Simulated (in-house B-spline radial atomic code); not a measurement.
**Xe³⁺: [Kr] (4d3/2)3 (4d5/2)6 5s2 5p4 (with a hole in an inner shell)**

Method: Dirac-Kohn-Sham relativistic LDA, spherical fractional occupations, Fermi nucleus of rms radius 4.7859 fm. Calculated with an all-electron radial atomic-structure program (B-spline basis).

Effective charges: Z_r = [3n² - l(l+1)]/(2<r>) from the radius, Z_e = n√(-2ε) from the energy, and Slater's rules. Values are occupation-weighted means over j. An effective charge above Z reflects the relativistic contraction of the inner shells.

| shell | electrons | ε (eV) | <r> (bohr) | Z_r | Z_e | Slater |
| --- | --- | --- | --- | --- | --- | --- |
| 1s | 2 | -34185 | 0.02676 | 56.06 | 50.13 | 53.70 |
| 2s | 2 | -5364.5 | 0.1145 | 52.39 | 39.71 | 49.85 |
| 2p | 6 | -4835.4 | 0.1003 | 49.86 | 37.70 | 49.85 |
| 3s | 2 | -1132.8 | 0.307 | 43.97 | 27.37 | 42.75 |
| 3p | 6 | -960.02 | 0.3046 | 41.04 | 25.20 | 42.75 |
| 3d | 10 | -697.55 | 0.2811 | 37.35 | 21.48 | 32.85 |
| 4s | 2 | -238.56 | 0.7141 | 33.61 | 16.75 | 26.25 |
| 4p | 6 | -183.02 | 0.7589 | 30.31 | 14.67 | 26.25 |
| 4d | 9 | -100.35 | 0.8589 | 24.45 | 10.86 | 15.20 |
| 5s | 2 | -53.089 | 1.703 | 22.03 | 9.88 | 9.80 |
| 5p | 4 | -39.212 | 1.945 | 18.77 | 8.49 | 9.80 |

The least bound orbital is 5p3/2 at -38.58 eV, and it is also the most diffuse (<r> = 1.967 bohr). The part-filled 4d shell lies below the filled 5s shell in orbital energy.

For the 1s electron the small component carries 3.94 % of the norm, the zero-frequency Breit interaction raises the level by 86.13 eV, self-energy by 49.53 eV, and vacuum polarisation lowers it by 6.937 eV.

The run behind this took 1.2 s (wall time) on one thread (processor not recorded).
